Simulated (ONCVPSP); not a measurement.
**Plane-wave convergence, ONCV potential for actinium (Ac)**

- Element: actinium (Ac)
- Generator: ONCVPSP 4.0.1
- Type: optimised norm-conserving Vanderbilt (ONCV)
- Functional: PBE
- Relativity: fully relativistic
- Frozen core: [Xe] 4f14 5d10
- Valence charge: 11
- Reference configuration: 6s2 6p6 6d1 7s1.5 7p0.5
- Partial waves: 6s+7s: rc 2.35 bohr, ncon 4, nbas 9, qcut 5.4 1/bohr, 2 projectors; 6p+7p: rc 3.35 bohr, ncon 5, nbas 10, qcut 5.1 1/bohr, 2 projectors; 6d: rc 3.00 bohr, ncon 4, nbas 7, qcut 3.3 1/bohr, 2 projectors, debl 3.1 Ha; f scattering state at 0.45 Ha: rc 2.70 bohr, ncon 4, nbas 7, qcut 3.7 1/bohr, 2 projectors, debl 3.4 Ha
- Local potential: polynomial inside 1.75 bohr (lpopt 5, dvloc0 1 Ha)
- Core correction: Teter function, fcfact 4.25, rcfact 1.65

Open shells are filled in proportion to 2j + 1.

In the f channel the program set the typed energies aside and used -0.011, 3.389 Ha (j = l + 1/2; the other j can differ).

Question: For each optimised wave give the share of its norm inside rc, the residual kinetic energy above qcut (Ha) and the cutoffs (Ha) for errors of 10, 1, 0.1 and 0.01 mHa per electron.

Answer:

```csv
wave,norm inside rc,residual KE,10 mHa,1 mHa,0.1 mHa,0.01 mHa
6s,0.918,1.4e-06,7.8,10.1,11.8,13.5
7s,0.061,1.2e-06,6.3,9.2,11.4,13.2
6p j=3/2,0.955,2.6e-08,2.7,6.5,8.6,10.2
7p j=3/2,0.054,8.7e-09,1.9,3.0,7.3,9.3
6p j=1/2,0.983,1.2e-08,3.6,4.8,5.8,8.9
7p j=1/2,0.097,1.2e-08,2.6,3.8,5.4,8.8
6d j=5/2,0.415,9.4e-06,2.5,3.6,4.5,6.0
d projector 2 j=5/2,0.209,7.6e-03,5.7,8.1,23.4,27.1
6d j=3/2,0.466,1.7e-05,2.8,3.9,4.9,5.9
d projector 2 j=3/2,0.213,9.4e-03,5.5,7.3,22.2,26.5
f projector 1 j=7/2,0.747,1.4e-01,23.5,28.8,40.7,not reached
f projector 2 j=7/2,0.214,1.6e+00,32.5,38.0,48.2,72.1
f projector 1 j=5/2,0.787,1.6e-01,24.0,28.9,38.7,73.4
f projector 2 j=5/2,0.216,1.6e+00,32.6,38.0,48.4,72.4
```

The occupied waves need 10 Ha and 12 Ha for 1 and 0.1 mHa. The cutoffs count occupied waves only; projector 2 of the f channel, the hardest unoccupied one, needs 38 Ha at the loose tolerance. Note: no bound ghost flagged; GHOST(+) flagged for s at 50.8 eV, p3/2 at 77.7 eV.

Time and hardware: the ONCVPSP run behind this took 9.8 s of wall time on one thread (processor not recorded).
